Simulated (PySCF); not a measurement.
Geometry (Å), atoms numbered from 1 in this order:
```xyz
12

Ge   -0.334    1.314   -0.286
H    -0.475    1.889   -1.710
H    -0.631    2.422    0.746
C     1.372    0.350    0.022
Ge    0.354   -1.332    0.278
H     0.641   -2.408   -0.790
H     0.507   -1.949    1.683
C    -1.354   -0.361    0.004
H     1.924    0.682    0.914
H     2.064    0.351   -0.832
H    -2.012   -0.345    0.885
H    -1.941   -0.696   -0.863
```

Geometry: PBE0-D3(BJ)/def2-SVP; GIAO absolute shieldings from PySCF 2.14.0 with density-fitted response routines, gas phase, non-relativistic, averaged over equivalent atoms.

At PBE/pcSseg-1 (pcSseg-2 on Ge) (200 basis functions, 97 s wall time on 1 thread of an Intel Xeon, shared host):
```tsv
atoms	σ (ppm)
Ge1/Ge5	1375.8
H2/H3/H6/H7	25.89
H9/H10/H11/H12	29.85
C4/C8	174.2
```

Q: Predict the values at B3LYP/pcSseg-1 (pcSseg-2 on Ge) on the same geometry.

A: 
| atoms | σ at B3LYP/pcSseg-1 (pcSseg-2 on Ge) | change |
| --- | --- | --- |
| Ge1/Ge5 | 1395.3 | +19.5 |
| H2/H3/H6/H7 | 26.29 | +0.40 |
| H9/H10/H11/H12 | 30.16 | +0.31 |
| C4/C8 | 173.6 | -0.6 |

The largest change is at Ge1/Ge5 (germanium bonded to 2 C, 2 H). Cost: 200 basis functions, 62 s wall time on 1 thread of an Intel Xeon, shared host.

Relativistic effects, spin–orbit coupling among them, are left out; they matter for Ge and for the light atoms bonded to it.
